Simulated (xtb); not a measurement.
C2H5O2, charge +1, singlet, from a rough starting geometry.

xtb was given this input:
```
$ xtb mol.xyz --gfn 2 --chrg 1 --opt vtight --json

# file mol.xyz
9

C     -1.10263887    -0.00397602    -0.03014270
O     -0.88484603    -1.23312727    -0.05850163
O     -0.16007998     0.97327433    -0.10132759
H     -2.11614613     0.42009363    -0.05016856
C      1.20851244     0.49556093    -0.05941034
H      1.81355887     1.32937982    -0.02374647
H      1.34920408    -0.09804604     0.86863413
H      1.36922979    -0.11959630    -0.91281754
H     -1.56315698    -1.77808943     0.33865617
```

Problem. Estimate the HOMO-LUMO gap that GFN2-xTB (xtb 6.7.1) returns for this input.

Solution. 4.43 eV

Problem. Predict the total energy at the end of the optimisation from GFN2-xTB.

Solution. -14.4860 Eh
